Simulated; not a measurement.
Results of a calculation; reference values are marked as such.
Ionisation of the radon ion Rn47+, [Kr] 4d3, to [Kr] 4d2 as the strength of local exchange is varied. Code: a radial shooting solver on a logarithmic mesh with Libxc functionals. Model: scalar-relativistic Kohn-Sham, Slater X-alpha exchange (alpha = 2/3 is LDA exchange), no correlation, spin-unpolarised, spherical densities, point nucleus.

[
 {"alpha": "0.667", "E(Rn47+) (hartree)": "-22007.8304", "exchange (hartree)": "-306.8901", "IE (eV)": "2512.8", "-e of the level emptied (eV)": "2480.0 (4d)", "<r> of it (bohr)": "0.3373"},
 {"alpha": "0.678", "E(Rn47+) (hartree)": "-22012.9371", "exchange (hartree)": "-312.0056", "IE (eV)": "2514.3", "-e of the level emptied (eV)": "2481.6 (4d)", "<r> of it (bohr)": "0.3372"},
 {"alpha": "0.708", "E(Rn47+) (hartree)": "-22026.8693", "exchange (hartree)": "-325.9660", "IE (eV)": "2518.5", "-e of the level emptied (eV)": "2485.8 (4d)", "<r> of it (bohr)": "0.3369"},
 {"alpha": "0.767", "E(Rn47+) (hartree)": "-22054.2888", "exchange (hartree)": "-353.4597", "IE (eV)": "2526.8", "-e of the level emptied (eV)": "2494.2 (4d)", "<r> of it (bohr)": "0.3363"},
 {"alpha": "0.783", "E(Rn47+) (hartree)": "-22061.7290", "exchange (hartree)": "-360.9244", "IE (eV)": "2529.1", "-e of the level emptied (eV)": "2496.4 (4d)", "<r> of it (bohr)": "0.3361"},
 {"alpha": "0.914", "E(Rn47+) (hartree)": "-22122.7174", "exchange (hartree)": "-422.1821", "IE (eV)": "2547.6", "-e of the level emptied (eV)": "2515.0 (4d)", "<r> of it (bohr)": "0.3348"},
 {"alpha": "0.952", "E(Rn47+) (hartree)": "-22140.4326", "exchange (hartree)": "-439.9984", "IE (eV)": "2553.0", "-e of the level emptied (eV)": "2520.4 (4d)", "<r> of it (bohr)": "0.3344"}
]

NIST Atomic Spectra Database: 2535 eV (theoretical). The Delta-SCF value meets it near alpha = 0.82. Spin polarisation and multiplet splitting are left out, so open shells lie too high by an amount that depends on their filling. Spin-orbit splitting is averaged out at the scalar-relativistic level.

Beside tabulated values, note that spin-unpolarised runs miss the spin-polarisation part of the exchange energy of open shells, and scalar-relativistic runs lack spin-orbit coupling.

Timing: 14 timed runs behind this needed 0.13 to 0.14 s of wall time each (median 0.14 s), on one thread (processor not recorded).
